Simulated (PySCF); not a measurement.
C₂H₄AlF. Atoms are numbered in the order given.

```xyz
8

Al    -0.4118    -0.5828     0.0000
H     -1.9889    -0.6163     0.0000
F      0.3952    -2.0486     0.0000
C      0.5800     1.0816     0.0000
C     -0.0964     2.2482     0.0000
H      1.6774     1.1393     0.0000
H      0.4010     3.2269     0.0000
H     -1.1940     2.2848     0.0000
```
Charge 0, spin multiplicity 1.

Geometry optimised at TPSSh-D3(BJ)/def2-SVP. One conformer was computed; it need not be the lowest.

These are r2SCAN/def2-TZVPD run with PySCF values and carry that method's errors.

Mulliken values depend strongly on the basis, most of all with diffuse functions as here. ESP charges are fitted to the potential on shells at 1.4 to 2.0 van der Waals radii. Atomic charges (e):

| atom | meta-Löwdin | ESP fit | Mulliken | IAO |
|---|---|---|---|---|
| Al1 | 0.96 | 1.01 | 0.58 | … |
| H2 | -0.16 | -0.28 | -0.10 | -0.23 |
| F3 | -0.55 | -0.46 | -0.39 | -0.57 |
| C4 | -0.41 | -0.47 | -0.26 | … |
| C5 | -0.19 | -0.28 | -0.48 | … |
| H6 | 0.13 | 0.18 | 0.28 | 0.16 |
| H7 | 0.12 | 0.18 | 0.18 | 0.15 |
| H8 | 0.12 | 0.12 | 0.18 | 0.14 |

**Question.** Some entries are withheld; supply them. (An estimate is asked for; the answer gives what the named calculation found.)

**Answer.** 
- Al1, IAO: 1.13
- C4, IAO: -0.52
- C5, IAO: -0.25
